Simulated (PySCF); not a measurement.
# Finite-field polarisability of Am²⁺ (americium, charge +2)

[Rn] 5f7, high-spin 8S determinant. Calculation: PySCF 2.14, in ANO-RCC-VTZP; scalar relativity by spin-free X2C-1e. Frozen: [Xe] 4f14 5d10. Energy changes in a uniform field (μhartree):

```csv
axis,F (au),HF,MP2,CCSD,CCSD(T)
x,0.004,-101.918,-106.439,-103.998,-105.120
x,0.008,-407.717,-425.823,-416.047,-420.542
```

(1) Derive α along x at CCSD(T) from the two fields.

(2) And the mean polarisability at each level?

The basis has no added diffuse functions, which lowers α.

Results:

(1) With ΔE = −αF²/2 − γF⁴/24, α = −(16 ΔE(F) − ΔE(2F))/(6F²) = 13.14 bohr³.

(2) HF 12.74, MP2 13.30, CCSD 13.00, CCSD(T) 13.14 bohr³.

Timing: the PySCF run behind this took 3.9 min on one thread of Arm Neoverse V2. The host was shared, so the time is rough. Work shared with other runs, such as the integrals, isn't counted.
